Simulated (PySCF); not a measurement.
Compound: C₈H₂₁ClSSi₂.
InChI=1S/C8H21ClSSi2/c1-8(2,3)10-12(6,7)11(4,5)9/h1-7H3

Method: PySCF, TDDFT CAM-B3LYP/def2-SVPD, vertical, gas phase, core orbitals frozen in the response. One conformer (not necessarily the lowest) at the PBE0-D3(BJ)/def2-SVP geometry, without solvent, vibrations or thermal averaging. Torsions of this conformer, `[CH3:1][C:2]([CH3:3])([CH3:4])[S:5][Si:6]([CH3:7])([CH3:8])[Si:9]([CH3:10])([CH3:11])[Cl:12]`: C1–C2–S5–Si6 -163°, C2–S5–Si6–C7 -52°, S5–Si6–Si9–C10 -66°.

Orbital energies (eV): HOMO-3 -9.72, HOMO-2 -9.37, HOMO-1 -8.55, HOMO -7.99, LUMO 0.83, LUMO+1 1.06, LUMO+2 1.39.

Lowest singlets, with some entries withheld (?).

```
state  E (eV)       f  main configurations (H = HOMO, L = LUMO)
   S1    5.50  0.0043        H→L (46%), H→L+1 (29%), H→L+4 (9%)
   S2    6.31   0.050                  H→L+1 (53%), H→L+4 (10%)
   S3    6.41   0.117                H-1→L (43%), H-1→L+1 (36%)
   S4    6.78   0.028       H→L (27%), H→L+6 (15%), H→L+4 (12%)
   S5    6.87   0.038     H→L+3 (40%), H→L+2 (15%), H→L+4 (11%)
   S6       ?   0.028                H-2→L (43%), H-2→L+1 (30%)
   S7       ?   0.014    H-1→L+1 (38%), H-1→L (28%), H→L+2 (8%)
   S8       ?   0.037  H-1→L+3 (42%), H-1→L+2 (25%), H→L+3 (8%)
   S9       ?  0.0089     H→L+2 (27%), H→L+4 (20%), H→L+3 (18%)
  S10       ?   0.033                   H→L+7 (61%), H→L+5 (9%)
```

Question: Fill in the withheld entries.

Answer: 
- S6: E = 7.04 eV
- S7: E = 7.16 eV
- S8: E = 7.20 eV
- S9: E = 7.25 eV
- S10: E = 7.47 eV

Question: Where do the lowest triplets lie (Tamm–Dancoff)?

Answer: T1 5.02 eV, H→L (40%), H→L+1 (34%); T2 5.65 eV, H-1→L+1 (39%), H-1→L (38%); T3 6.01 eV, H→L+1 (30%), H→L+4 (15%), H→L+6 (12%); T4 6.27 eV, H-1→L+3 (22%), H→L+3 (19%), H-1→L+2 (9%). E(S1) − E(T1) = +0.48 eV.

Question: How far apart are S1 and S2, in eV and cm⁻¹?

Answer: 6.313 − 5.499 = 0.814 eV, or about 6570 cm⁻¹.

Question: What is the mean static polarisability from the same response equations?

Answer: 187.3 au (27.76 Å³), with principal values 166.8, 173.9 and 221.4 au.

Run time: the TDDFT CAM-B3LYP/def2-SVPD run behind this (33 atoms in its input) took 6.6 min of wall time on 2 threads of AMD EPYC, with a peak memory of 4 GiB. The host was shared with other jobs, which can slow a run.
